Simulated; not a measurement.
Two members of one family (Oligo(thienothiophene), silylethynyl ends), computed with an electronic-structure code in the gas phase. Binding counts from free atoms in the multiplicity of their measured ground term, without zero-point energy. Sets without diffuse functions give affinities that are too small. A dash marks a value that wasn't run or was left out as unsound. The structures are stationary points that may keep the symmetry of their start.

First: C[Si](C)(C)C#Cc1cc2sc(-c3cc4sc(-c5cc6sc(C#C[Si](C)(C)C)cc6s5)cc4s3)cc2s1 (singlet, charge 0, PBE-D4/def2-SVP geometry).

```xyz
60

C     7.125   -2.104  -11.388
Si    7.447   -3.319   -9.976
C     9.255   -3.231   -9.430
C     6.992   -5.079  -10.494
C     6.377   -2.853   -8.543
C     5.652   -2.549   -7.586
C     4.836   -2.193   -6.498
C     3.822   -2.942   -5.891
C     3.226   -2.238   -4.820
S     1.951   -2.579   -3.685
C     2.156   -1.001   -2.911
C     1.327   -0.623   -1.795
C     1.335    0.587   -1.094
C     0.377    0.595   -0.054
S    -0.118    1.746    1.154
C    -1.324    0.621    1.797
C    -2.153    1.000    2.914
C    -3.164    0.249    3.522
C    -3.764    0.950    4.595
S    -5.035    0.604    5.729
C    -4.835    2.192    6.498
C    -5.652    2.550    7.585
C    -6.378    2.853    8.542
Si   -7.450    3.321    9.973
C    -7.563    1.840   11.143
C    -9.164    3.779    9.321
C    -6.652    4.799   10.842
C    -3.824    2.943    5.889
C    -3.226    2.239    4.820
S    -1.953    2.580    3.683
C    -1.333   -0.587    1.096
C    -0.375   -0.596    0.056
S     0.121   -1.748   -1.151
C     3.169   -0.253   -3.517
C     3.768   -0.952   -4.591
S     5.042   -0.606   -5.724
H     6.063   -2.136  -11.706
H     7.757   -2.352  -12.266
H     7.358   -1.066  -11.079
H     9.519   -2.207   -9.096
H     9.451   -3.926   -8.588
H     9.928   -3.505  -10.268
H     7.162   -5.795   -9.664
H     7.610   -5.402  -11.359
H     5.926   -5.143  -10.790
H     3.551   -3.948   -6.232
H     2.009    1.417   -1.337
H    -3.444   -0.758    3.192
H    -6.561    1.552   11.519
H    -8.204    2.081   12.015
H    -8.001    0.961   10.628
H    -9.105    4.633    8.617
H    -9.626    2.925    8.785
H    -9.835    4.066   10.157
H    -6.561    5.662   10.154
H    -5.637    4.543   11.209
H    -7.265    5.115   11.713
H    -3.556    3.952    6.228
H    -2.007   -1.418    1.339
H     3.453    0.754   -3.184
```

```
             level  HOMO (eV)  LUMO (eV)  gap (eV)  vertical IE (eV)  vertical EA (eV)  vertical triplet (eV)  binding per atom (eV)
   PBE-D4/def2-SVP      -4.59      -2.96      1.63              5.98              1.67                   1.49                   5.08
r2SCAN-D4/def2-SVP      -4.79      -3.04      1.75                 –                 –                      –                   4.92
  PBE0-D4/def2-SVP      -5.37      -2.52      2.84              6.31              1.66                   1.71                   4.97
```

Second: C[Si](C)(C)C#Cc1cc2sc(-c3cc4sc(-c5cc6sc(-c7cc8sc(C#C[Si](C)(C)C)cc8s7)cc6s5)cc4s3)cc2s1 (singlet, charge 0, PBE-D4/def2-SVP geometry).

```xyz
70

C    12.893    8.928   -5.489
Si   12.208    7.685   -6.736
C    13.527    6.414   -7.208
C    11.571    8.574   -8.278
C    10.797    6.790   -5.946
C     9.854    6.171   -5.433
C     8.784    5.479   -4.840
C     8.158    4.308   -5.280
C     7.113    3.919   -4.411
S     5.972    2.602   -4.375
C     5.248    3.216   -2.880
C     4.147    2.509   -2.280
C     3.499    1.357   -2.735
C     2.453    0.967   -1.868
S     1.290   -0.328   -1.846
C     0.587    0.267   -0.335
C    -0.522   -0.419    0.277
C    -1.179   -0.089    1.467
C    -2.226   -0.992    1.754
S    -3.395   -1.152    3.034
C    -4.100   -2.587    2.271
C    -5.213   -3.266    2.887
C    -5.809   -4.466    2.493
C    -6.885   -4.821    3.341
S    -8.008   -6.148    3.412
C    -8.790   -5.461    4.852
C    -9.873   -6.130    5.447
C   -10.826   -6.725    5.968
Si  -12.254   -7.598    6.753
C   -11.643   -8.481    8.310
C   -12.940   -8.845    5.510
C   -13.563   -6.310    7.199
C    -8.192   -4.259    5.245
C    -7.124   -3.905    4.391
S    -5.999   -2.577    4.316
C    -3.446   -2.918    1.081
C    -2.392   -2.019    0.798
S    -1.221   -1.858   -0.481
C     1.238    1.418    0.122
C     2.284    1.806   -0.744
S     3.447    3.102   -0.764
C     5.875    4.383   -2.439
C     6.924    4.777   -3.304
S     8.062    6.091   -3.338
H    13.252    8.416   -4.573
H    12.117    9.661   -5.191
H    13.746    9.488   -5.927
H    13.896    5.875   -6.311
H    14.392    6.912   -7.692
H    13.120    5.664   -7.915
H    12.396    9.119   -8.783
H    11.141    7.854   -9.003
H    10.783    9.308   -8.017
H     8.468    3.784   -6.192
H     3.784    0.839   -3.660
H    -0.898    0.769    2.090
H    -5.463   -5.055    1.634
H   -12.477   -9.014    8.810
H   -11.212   -7.758    9.032
H   -10.858   -9.225    8.062
H   -13.802   -9.393    5.945
H   -12.168   -9.589    5.225
H   -13.284   -8.339    4.586
H   -14.440   -6.794    7.679
H   -13.156   -5.558    7.906
H   -13.917   -5.773    6.295
H    -8.539   -3.688    6.116
H    -3.736   -3.769    0.453
H     0.953    1.943    1.042
H     5.571    4.918   -1.530
```

Task: Estimate how these quantities change from the first to the second (second minus first).

Result: 
```json
{"level": "PBE-D4/def2-SVP", "Δ HOMO (eV)": "0.08", "Δ LUMO (eV)": "-0.07", "Δ gap (eV)": "-0.15", "Δ vertical IE (eV)": "-0.23", "Δ vertical EA (eV)": "0.23", "Δ vertical triplet (eV)": "-0.12", "Δ binding per atom (eV)": "0.10"}
{"level": "r2SCAN-D4/def2-SVP", "Δ HOMO (eV)": "0.08", "Δ LUMO (eV)": "-0.08", "Δ gap (eV)": "-0.16", "Δ vertical IE (eV)": "–", "Δ vertical EA (eV)": "–", "Δ vertical triplet (eV)": "–", "Δ binding per atom (eV)": "0.09"}
{"level": "PBE0-D4/def2-SVP", "Δ HOMO (eV)": "0.10", "Δ LUMO (eV)": "-0.09", "Δ gap (eV)": "-0.19", "Δ vertical IE (eV)": "-0.20", "Δ vertical EA (eV)": "0.19", "Δ vertical triplet (eV)": "-0.07", "Δ binding per atom (eV)": "0.09"}
```

Wall time of the runs with 60 to 70 atoms in the input: r2SCAN-D4/def2-SVP single point (2 runs), 6.5 to 12 s each; PBE-D4/def2-SVP single point (8 runs), 6.5 to 14 s each; PBE0-D4/def2-SVP single point (8 runs), 10 to 29 s each; PBE-D4/def2-SVP relaxation (2 runs), 32 to 43 s each. They ran on one NVIDIA H100 GPU, with 2 to 4 threads of AMD EPYC 7R13. Launch command of the longest: `dft run in.yaml --threads 2 --pin off --events-out ev --progress --plain --max-ram 32768MiB --backend cuda --devices 0, --max-vram 18GiB`. Each time covers all that its run computed. The hosts and some GPUs were shared, so the times are rough. The program was a development build.
